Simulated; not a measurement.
Starting geometry of a relaxation: C2H9FSi2 (intended: SMILES C[SiH2][C@@H](F)[SiH3]), positions of C1 and F4 exchanged.

```xyz
14

C      0.0618     1.9086    -0.1758
Si     0.5169    -0.7176    -0.2984
C     -0.4567     0.7395     0.3468
F      2.2997    -0.5593     0.2308
Si    -2.2451     0.5713    -0.1616
H      2.8758    -1.4279    -0.1489
H      2.3552    -0.5337     1.3384
H      2.7264     0.3773    -0.1830
H      0.4438    -0.7477    -1.7667
H     -0.0434    -1.9628     0.2473
H     -0.3891     0.7674     1.4536
H     -2.7998    -0.6709     0.3968
H     -3.0072     1.7201     0.3495
H     -2.3384     0.5356    -1.6288
```
Charge 0, spin multiplicity 1.

Problem. Where does a relaxation with PBE0/def2-TZVP, restricted as run take it?

Solution. After 53 energy evaluations the energy has fallen by 403.5 kcal/mol and it ends as a complex of C2H8Si2 + FH (closest contact H6···H9 1.8 Å), SMILES F.[SiH3]/C=C\[SiH3]. Against the start: No longer counted as bonds: Si2–C3 (1.87 → 2.86 Å), Si2–F4 (1.87 → 3.49 Å). Newly counted as bonds: C1–Si2 (2.67 → 1.86 Å), C1–H8 (3.07 → 1.09 Å), Si2–H7 (2.47 → 1.49 Å), F4–H6 (1.11 → 0.93 Å). The end point (C1): not proven a minimum (small imaginary modes left: 12i cm⁻¹).

Final geometry:
```xyz
14

C      0.5596     0.4729     0.3827
Si     0.5553    -1.3395    -0.0396
C     -0.5026     1.2866     0.3902
F      3.8789    -0.3532    -0.4382
Si    -2.2895     0.8507     0.0199
H      3.1800    -0.8414    -0.8016
H      0.8869    -2.1851     1.1353
H      1.5336     0.8961     0.6342
H      1.6136    -1.5995    -1.0700
H     -0.7371    -1.7660    -0.6305
H     -0.3249     2.3322     0.6484
H     -2.7000    -0.3981     0.7131
H     -3.1451     1.9677     0.4970
H     -2.5088     0.6765    -1.4411
```

Another start of this set ends 20.6 kcal/mol lower at this level (the intended structure, SMILES C[SiH2][C@@H](F)[SiH3]; C1). Distances between the pieces and their soft modes are only loosely converged. Bonds are judged by distance (1.2 times the sum of covalent radii, 1.32 for bridging hydrogen, 1.5 where pieces are held stiffly; atoms across a flat four-ring of two O, N, S or halogen bridges, and doubly bridged s-block atoms, are not joined).
